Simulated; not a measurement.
Computed with an electronic-structure code on PBE0-D4/def2-TZVP structures; ΔE is electronic, products minus reactants. CBS: MP2 limit from def2 TZ/QZ plus the TZ coupled-cluster correction, frozen cores. This one scheme is used for every species. DFT in def2-TZVPP. Each species was taken in one conformer, which may not be the lowest. Close contacts that the SMILES don't draw, and that count in the energies: F···Al 2.04 Å in `[OH][AlH][S]BF`.

`[OH][AlH][SiH2]P` + `FBS` → `[OH][AlH][S]BF` + `[SiH3]P`  (cleavage of the Al–Si bond)

```json
{"level": "ωB97X-V", "ΔE (kcal/mol)": "-28.0"}
{"level": "PBE", "ΔE (kcal/mol)": "-23.6"}
```

Problem. What does CCSD(T)/CBS give? (Best estimate.)

Solution. The calculation gave: -29.1 kcal/mol. The listed levels differ from it by 1.1, 5.5 kcal/mol.

Largest T1 diagnostic among the species: 0.014.

From BLYP to BHLYP (50 % exact exchange), in def2-TZVPP and without D4, ΔE moves by −3.7 kcal/mol. In def2-TZVPP, CCSD(T) changes the Hartree–Fock value by −1.1 kcal/mol (the triples alone add −0.4 kcal/mol) and MP2 changes it by −3.9 kcal/mol.

CCSD(T)/CBS has its own doubt, a few kJ/mol and more with outer-core shells, so smaller differences from it don't rank the levels.

Wall-clock times of runs on species here (5 to 10 atoms): PBE0-D4/def2-TZVPP single point (4 runs), 0.65 to 5 s each; PBE0-D4/def2-TZVP vibrational analysis (4 runs), 15 s to 3.2 min each. They ran on 2 threads of Arm Neoverse V1 (where recorded). Some hosts were shared with other jobs. The program was a development build.
